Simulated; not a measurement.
Species: the nobelium ion No72+. Configuration: [Ar] 3d10 4s2.

Calculated with a radial shooting solver on a logarithmic mesh with Libxc functionals: scalar-relativistic Kohn-Sham, PBE, spin-polarised, spherical densities, finite nucleus; Fermi nuclear charge, rms radius 5.9 fm (estimated from 0.836 A^(1/3) + 0.57 fm).

Energy parts (hartree):
| part | energy |
|---|---|
| total | -31601.3375 |
| kinetic | 40100.3095 |
| electron-nucleus | -75759.0165 |
| Hartree | 4431.2462 |
| exchange-correlation | -373.8766 |

Orbitals (lengths in bohr, moments of r in powers of bohr; r(max) is where P^2 peaks):
orbital,occ.,eigenvalue (hartree),r(max)
1s,2,-5693.913,0.006633
2s,2,-1253.976,0.04080
2p,6,-1035.207,0.03606
3s,2,-450.6848,0.1155
3p,6,-390.3418,0.1204
3d,10,-348.3789,0.09847
4s,2,-224.2362,0.2423

The highest occupied level is 4s at -6101.8 eV. The electron density at the nucleus is 1.639e+07 e/bohr^3 (large components only). The density falls to 0.001 e/bohr^3 at r = 0.61 bohr.

Run time: the run behind this took 0.17 s on one thread (processor not recorded).
